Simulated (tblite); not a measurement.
Input of a run (GFN2-xTB geometry optimisation, gas phase (tblite 0.8.0)), started from a force field or distance geometry:
```
{"job": {"kind": "relax", "xc": "GFN2-xTB", "basis": "xTB"}, "charge": 0, "multiplicity": 2}
C     -2.670600    -0.671700    -0.405500
C     -1.392100    -0.478800    -0.152400
C     -0.077300    -1.163900    -0.251900
C      0.279000    -0.625600     1.104200
S      2.068600    -0.456200     1.294000
Si     2.720600     1.085900    -0.034900
Si    -0.506900     0.960000     0.601000
F      0.379300     1.892600    -0.442800
H     -2.926200    -1.645800    -0.864200
H     -3.444200     0.073700    -0.187100
H      0.576200    -0.677300    -1.020900
H     -0.067400    -2.253400    -0.294400
H     -0.214800    -1.196000     1.941200
H      4.202100     1.095500    -0.233600
H      2.364200     2.412400     0.569200
H     -1.297900     1.657400     1.634100
```

Output (eV, eV/Å):
```
step      E/eV     max force
  0    -652.82266    3.100
  1    -653.22104    1.710
  2    -653.53957    1.468
  3    -653.70914    1.426
  4    -653.84529    1.014
  5    -653.94375    0.809
  6    -654.01837    0.723
  7    -654.07997    0.694
  8    -654.12766    0.592
  9    -654.15017    0.291
 10    -654.16348    0.312
 11    -654.18078    0.372
 12    -654.20327    0.439
 13    -654.22585    0.378
 14    -654.24066    0.276
 15    -654.24999    0.255
 16    -654.25768    0.231
 17    -654.26572    0.269
 18    -654.27314    0.225
 19    -654.27928    0.172
 20    -654.28479    0.238
 21    -654.29098    0.244
 22    -654.29782    0.196
 23    -654.30298    0.157
 24    -654.30547    0.114
 25    -654.30665    0.103
 26    -654.30767    0.082
 27    -654.30890    0.091
 28    -654.31024    0.084
 29    -654.31147    0.089
 30    -654.31251    0.087
 31    -654.31352    0.080
 32    -654.31466    0.088
 33    -654.31592    0.097
 34    -654.31713    0.104
 35    -654.31828    0.083
 36    -654.31950    0.099
 37    -654.32092    0.109
 38    -654.32258    0.104
 39    -654.32433    0.091
 40    -654.32619    0.096
 41    -654.32834    0.113
 42    -654.33085    0.155
 43    -654.33334    0.151
 44    -654.33519    0.096
 45    -654.33638    0.071
 46    -654.33740    0.081
 47    -654.33866    0.106
 48    -654.34031    0.126
 49    -654.34220    0.163
 50    -654.34398    0.136
 51    -654.34552    0.081
 52    -654.34700    0.093
 53    -654.34854    0.117
 54    -654.35002    0.130
 55    -654.35119    0.122
 56    -654.35241    0.100
 57    -654.35380    0.130
 58    -654.35662    0.198
 59    -654.35861    0.186
 60    -654.36080    0.144
 61    -654.36277    0.153
 62    -654.36549    0.186
 63    -654.36846    0.204
 64    -654.37123    0.156
 65    -654.37310    0.080
 66    -654.37418    0.188
 67    -654.37559    0.111
 68    -654.37743    0.082
 69    -654.37961    0.079
 70    -654.38102    0.069
 71    -654.38202    0.085
 72    -654.38289    0.064
 73    -654.38379    0.086
 74    -654.38462    0.069
 75    -654.38562    0.069
 76    -654.38631    0.061
 77    -654.38713    0.087
 78    -654.38799    0.120
 79    -654.38888    0.107
 80    -654.38961    0.091
 81    -654.39019    0.086
 82    -654.39069    0.063
 83    -654.39115    0.068
 84    -654.39178    0.061
 85    -654.39261    0.069
 86    -654.39353    0.077
 87    -654.39437    0.079
 88    -654.39503    0.078
 89    -654.39569    0.069
 90    -654.39634    0.108
 91    -654.39706    0.090
 92    -654.39755    0.087
 93    -654.39796    0.046
 94    -654.39831    0.037
 95    -654.39847    0.024
 96    -654.39855    0.022
 97    -654.39860    0.021
 98    -654.39866    0.023
 99    -654.39875    0.022
100    -654.39888    0.020
101    -654.39901    0.021
102    -654.39910    0.019
103    -654.39916    0.020
104    -654.39922    0.017
105    -654.39927    0.017
106    -654.39935    0.021
107    -654.39942    0.024
108    -654.39948    0.019
109    -654.39952    0.014
110    -654.39955    0.017
111    -654.39958    0.019
112    -654.39962    0.019
113    -654.39966    0.014
114    -654.39971    0.017
115    -654.39975    0.014
116    -654.39978    0.010
```

Problem. Summarise the run.

Solution. The energy falls by 1.577 eV over 116 L-BFGS steps, the largest force on an atom goes from 3.10 to 0.010 eV/Å, and the atoms move by 0.921 Å rms after alignment. The bond that changes most is C4–Si7 (ends: carbon bonded to C, S, Si and H; silicon bonded to 2 C, F and H), which lengthens by 0.084 Å. Bonds longer at the end by more than 0.005 Å: 5 of 16; shorter: 8. Among the angles that change most is F8–Si7–H16, from 117.5° to 103.3°. Among the dihedrals that turn most is C1–C2–C3–H11, from 112° to 60°. The energy never rose by more than 1e-5 eV on the way. The first step brought 25 % of the lowering.

Problem. What are the final bond lengths?

Solution. C1=C2 1.322 Å, C2–C3 1.515 Å, C3–C4 1.544 Å, C4–S5 1.835 Å, S5–Si6 2.138 Å, C4–Si7 1.924 Å, Si7–F8 1.616 Å, C2–Si7 1.888 Å, C1–H9 1.080 Å, C1–H10 1.077 Å, C3–H11 1.091 Å, C3–H12 1.090 Å, C4–H13 1.089 Å, Si6–H14 1.455 Å, Si6–H15 1.452 Å, Si7–H16 1.449 Å. Numbering counts from 1 in the input's order; the species is `C=C1C[C@@H](S[SiH2])[Si@H]1F` [radical].

Time: 0.93 s. Hardware: one thread of an Arm Neoverse V2, shared host with 192 logical CPUs at a one-minute load of 57.

GFN2-xTB frequencies show an imaginary mode (22i cm⁻¹), so the point is no minimum at that level. 3 starts were optimised and ended at 0.00, 1.87 and 2.13 kcal/mol (GFN2-xTB); the lowest of these is shown.

One conformer stands for the species.

The numbers are calculated, not measured.
